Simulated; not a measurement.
Values are calculated unless marked as measured or tabulated.
All-electron atom: the iridium ion Ir2+ in [Xe] 4f14 5d6.5 6p0.5 (fractional occupations, a model configuration). Level of theory: scalar-relativistic Kohn-Sham, Wu-Cohen GGA, spin-polarised, spherical densities, finite nucleus; open shells are filled with parallel spins first (spin-orbit coupling, left out, can overturn this in heavy ions); Fermi nuclear charge, rms radius 5.4032 fm (a radial shooting solver on a logarithmic mesh with Libxc functionals).

Normalised radial functions P(r) = r R(r), r in bohr:

r	5p up	5d down	6s up
0.001408	0.0037	0.0000	0.0358
0.001639	0.0048	0.0000	0.0398
0.001908	0.0061	0.0000	0.0440
0.002221	0.0079	0.0001	0.0485
0.002586	0.0101	0.0001	0.0531
0.00301	0.0130	0.0001	0.0579
0.003504	0.0167	0.0002	0.0625
0.004079	0.0213	0.0003	0.0670
0.004749	0.0272	0.0005	0.0710
0.005573	0.0350	0.0007	0.0743
0.006488	0.0444	0.0010	0.0763
0.007553	0.0559	0.0016	0.0767
0.008793	0.0701	0.0023	0.0748
0.01024	0.0871	0.0035	0.0703
0.01192	0.1074	0.0051	0.0623
0.01387	0.1308	0.0076	0.0505
0.01615	0.1573	0.0111	0.0344
0.0188	0.1860	0.0161	0.0140
0.02206	0.2170	0.0235	-0.0117
0.02569	0.2447	0.0334	-0.0389
0.0299	0.2672	0.0469	-0.0668
0.03481	0.2797	0.0646	-0.0922
0.04053	0.2764	0.0873	-0.1112
0.04718	0.2514	0.1155	-0.1191
0.05493	0.1992	0.1486	-0.1113
0.06394	0.1172	0.1853	-0.0847
0.07444	0.0075	0.2222	-0.0391
0.08735	-0.1274	0.2556	0.0247
0.1017	-0.2547	0.2741	0.0899
0.1184	-0.3544	0.2707	0.1441
0.1378	-0.3962	0.2365	0.1698
0.1604	-0.3541	0.1652	0.1523
0.1868	-0.2175	0.0572	0.0867
0.2175	-0.0012	-0.0779	-0.0169
0.2531	0.2501	-0.2198	-0.1313
0.2947	0.4685	-0.3399	-0.2187
0.3458	0.5829	-0.4084	-0.2412
0.4026	0.5281	-0.3926	-0.1764
0.4687	0.3058	-0.2883	-0.0370
0.5456	-0.0420	-0.1055	0.1386
0.6352	-0.4367	0.1292	0.2952
0.7395	-0.7880	0.3782	0.3786
0.8609	-1.0225	0.6022	0.3540
1.002	-1.1029	0.7683	0.2170
1.167	-1.0354	0.8572	-0.0056
1.369	-0.8509	0.8643	-0.2778
1.594	-0.6286	0.8010	-0.5135
1.856	-0.4144	0.6891	-0.6791
2.16	-0.2423	0.5509	-0.7475
2.515	-0.1243	0.4088	-0.7161
2.928	-0.0550	0.2805	-0.6055
3.408	-0.0206	0.1763	-0.4523
3.968	-0.0063	0.0997	-0.2974
4.619	-0.0016	0.0497	-0.1711
5.421	-0.0003	0.0204	-0.0814
6.311	0.0000	0.0074	-0.0335
7.346	0.0000	0.0022	-0.0112
8.552	0.0000	0.0005	-0.0030
9.956	0.0000	0.0001	-0.0006

5p up: eigenvalue -75.671 eV, 3 radial nodes at r = 0.0751, 0.218, 0.537 bohr, <r> = 1.13 bohr, 90 % of the charge inside 1.64 bohr. 5d down: eigenvalue -24.795 eV, 2 radial nodes at r = 0.200, 0.586 bohr, <r> = 1.60 bohr, 90 % of the charge inside 2.45 bohr. 6s up (empty): eigenvalue -23.474 eV, 5 radial nodes at r = 0.0206, 0.0824, 0.213, 0.485, 1.16 bohr, <r> = 2.48 bohr, 90 % of the charge inside 3.57 bohr.

The calculation behind this took 0.31 s of wall time on one thread (processor not recorded).
